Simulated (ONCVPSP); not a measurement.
Plane-wave convergence, ONCV potential for curium (Cm)

| Quantity | Value |
| --- | --- |
| Element | Cm (Z = 96) |
| Generator | ONCVPSP 4.0.1 |
| Type | optimised norm-conserving Vanderbilt (ONCV) |
| Functional | PBE |
| Relativity | scalar-relativistic |
| Frozen core | [Xe] 4f14 5d10 6s2 |
| Valence charge | 16 |
| Reference configuration | 5f7 6p6 6d1 7s2 |
| Partial waves | 7s: rc 3.50 bohr, ncon 3, nbas 6, qcut 2.1 1/bohr, 2 projectors, debl 2.5 Ha; 6p: rc 2.05 bohr, ncon 4, nbas 8, qcut 8.1 1/bohr, 2 projectors, debl 2.6 Ha; 6d: rc 2.75 bohr, ncon 4, nbas 9, qcut 3.9 1/bohr, 3 projectors, debl 0.7 Ha; 5f: rc 1.00 bohr, ncon 3, nbas 6, qcut 11.6 1/bohr, local |
| Local potential | the f channel |
| Core correction | Teter function fitted to the true core (icmod 2), fcfact 0.5 |

Task: For each optimised wave give the share of its norm inside rc, the residual kinetic energy above qcut (Ha) and the cutoffs (Ha) for errors of 10, 1, 0.1 and 0.01 mHa per electron.

Result:

```
         wave  norm inside rc  residual KE  10 mHa  1 mHa  0.1 mHa     0.01 mHa
           7s           0.457      2.7e-04     1.1    1.8      4.0          9.2
s projector 2           0.220      2.8e-01     9.3   14.2     27.5         62.7
           6p           0.772      1.8e-08    13.6   18.3     21.9         25.1
p projector 2           0.102      2.2e-08    14.0   19.1     23.1         26.4
           6d           0.459      2.1e-05     4.0    5.5      6.8          8.7
d projector 2           0.252      8.2e-05     4.7    6.3      7.5         11.8
d projector 3           0.152      1.8e-04     5.0    6.6      7.9         12.2
           5f           0.401      1.1e-03    55.9   68.7    157.3  not reached
```

The occupied waves need 69 Ha and 157 Ha for 1 and 0.1 mHa. Note: ghosts flagged at negative energy: s at -348.2 eV, s at -16.8 eV, p at -123.0 eV; GHOST(+) flagged for d at 65.2 eV, s at 85.0 eV. A true bound ghost makes a file unfit for plane-wave use. 1 of 4 tests not solved or not reliable.

Timing: the ONCVPSP run behind this needed 5.8 s on one thread (processor not recorded).
